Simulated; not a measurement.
Results of a calculation; reference values are marked as such.
Correlation energies from several functionals, in hartree. Species: Sb3+ [Kr] 4d10 5s2; Rn [Rn]; Rf3+ [Rn] 5f14 7s1; Tl+ [Hg]. Code: a radial shooting solver on a logarithmic mesh with Libxc functionals. Model: non-relativistic Kohn-Sham, r2SCAN, spin-polarised, spherical densities, point nucleus; meta-GGA in the generalised Kohn-Sham scheme. Every spin shell is full or empty, so the densities are truly spherical. Functionals are evaluated on that one density, not self-consistently.

| functional | Sb3+ | Rn | Rf3+ | Tl+ |
|---|---|---|---|---|
| PW92 | -4.7278 | -8.9915 | -11.073 | -8.3950 |
| VWN5 | -4.7485 | -9.0270 | -11.116 | -8.4290 |
| PZ | -4.7266 | -9.0019 | -11.088 | -8.4021 |
| Wigner | -2.5873 | -4.6461 | -5.4867 | -4.3376 |
| PBEsol | -2.9678 | -5.9537 | -7.4164 | -5.5336 |
| PW91 | -2.8390 | -5.7083 | -7.1336 | -5.3051 |
| TPSS | -2.6265 | -5.3234 | -6.6631 | -4.9446 |
| B95 | -3.2237 | -6.6058 | -8.3677 | -6.1368 |

Run times: 4 timed runs behind this took 0.3 to 0.49 s of wall time each, on one thread (processor not recorded).
